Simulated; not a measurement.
Energy profile

The step: CH₅BO ([BH2][O][CH3]) + HCl → BH₂Cl ([BH2][Cl]) + CH₄O ([CH3][OH]) (still joined by a long B–O bond); bonds formed: B1–Cl7, O2–H6; bonds broken: H6–Cl7; bonds weakened to dative contacts: B1–O2 (atoms numbered as in the saddle structure below).

```tsv
atom	x (Å)	y (Å)	z (Å)
B1	-0.8456	0.6839	-0.5926
O2	-0.2874	0.1260	0.6358
C3	0.3835	-1.1313	0.5364
H4	-0.7340	0.0289	-1.5833
H5	-1.7036	1.4891	-0.4252
H6	0.5608	1.0838	0.4551
Cl7	0.9805	2.0659	-0.5833
H8	0.8150	-1.3557	1.5108
H9	-0.3388	-1.9021	0.2682
H10	1.1697	-1.0884	-0.2217
```

Electronic energies by CCSD(T) at an estimated basis limit (MP2 extrapolated from triple and quadruple zeta, plus CCSD(T) − MP2 in triple zeta), on PBE0-D4/def2-TZVP structures; CH₆BClO, singlet; no counterpoise correction. Computed with an electronic-structure code (basis: def2-TZVPP and def2-QZVPP); correlated methods freeze the cores. Extrapolation: Hartree–Fock as exp(−7.88 √X), correlation as X^−2.97.

Q: Give the profile in eV, counted from the separated reactants. (To be estimated.)

A: Computed:
| point | eV |
| --- | --- |
| separated: CH₅BO (linked as [BH2][O][CH3]; B1, O2, C3, H4, H5, H8, H9, H10; singlet) + HCl (H6, Cl7; singlet) | 0.000 |
| start structure | -0.221 |
| saddle | 0.700 |
| end structure | -0.229 |
| separated: BH₂Cl (linked as [BH2][Cl]; B1, H4, H5, Cl7; singlet) + CH₄O (linked as [CH3][OH]; O2, C3, H6, H8, H9, H10; singlet) | 0.572 |

T1 diagnostic: at most 0.014.

Hydrogen chloride, the by-product of chloride precursors, can attack films and sites by steps of this kind.

For scale, one of the runs: CCSD(T)/def2-TZVPP, 219 basis functions, launched by `dft run in.yaml --threads 4 --pin off --events-out ev --progress --plain --max-ram 9574MiB`. Hardware: 4 CPU threads of an Intel Xeon, shared host. Wall time 88 s; peak host memory 3.4 GiB.
